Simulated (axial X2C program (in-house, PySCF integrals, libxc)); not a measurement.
**Photoelectron levels of DsF⁻ by EOM-IP-CCSD**

Computed with an axial X2C code built on PySCF integrals: two-component X2C with atomic mean-field Coulomb and Gaunt terms, Gaussian nuclei, basis Ds dyall-acv3z, F dyall-av3z with contracted cores.

R = 2.018 Å (near the PBE0 minimum at charge -1 of the determinant lowest at the starting distance; the state shown can have its own minimum elsewhere).

Vertical detachment energies of DsF⁻ to the states of DsF:

| Ω of DsF | vertical detachment energy (eV) | above lowest (cm⁻¹) | ionised spinor | one-hole weight |
| --- | --- | --- | --- | --- |
| 3/2 | 2.585 | 0 | 65% Ds dπ, 24% Ds dδ, 7% F pπ | 0.93 |
| 5/2 | 2.727 | 1144 | 100% Ds dδ | 0.93 |

This point took 31 s on 1 thread of Intel(R) Xeon(R) Processor @ 2.30GHz, with other jobs on the host.

Reference electrons by ω block (each with its −ω partner): 1/2: 32, 3/2: 18, 5/2: 8, 7/2: 2. 18 electrons of DsF⁻ correlated (inner shells frozen), 94 natural virtual spinors (a truncated set); levels can be off by some tenths of an eV. Roots sought by Ω: (1/2: 4, 3/2: 3, 5/2: 1); rows need 60 % one-particle weight and stop where some Ω has no more roots. Missing are any skipped roots, higher Ω and states of a further excitation; these come out far too high here and may in truth be low or lowest. T1 of the reference 0.025 (Lee–Taylor). Number of frozen shells: Ds 6 s, 5 p, 3 d, 2 f; F 1 s. Large amplitudes in the reference (orbital relaxation or multireference character) lower the reliability.
